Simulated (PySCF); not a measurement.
Fm⁺: excitation energy

Fm⁺ [Rn] 5f12 7s1 (high-spin determinant) → Fm⁺ [Rn] 5f13 (2F), as a difference of total energies. Calculation: PySCF 2.14, in cc-pVDZ-X2C (9s8p6d4f1g, 100 functions); scalar relativity by spin-free X2C-1e. The calculations carry no spin-orbit coupling.

| method | excitation energy (eV) |
| --- | --- |
| UHF | 3.969 |
| wB97X-V | 1.279 |
| BLYP | 1.115 |
| B3LYP | 1.489 |

One determinant can mix LS terms or lose the atom's symmetry, so its energy needn't be that of a pure term.
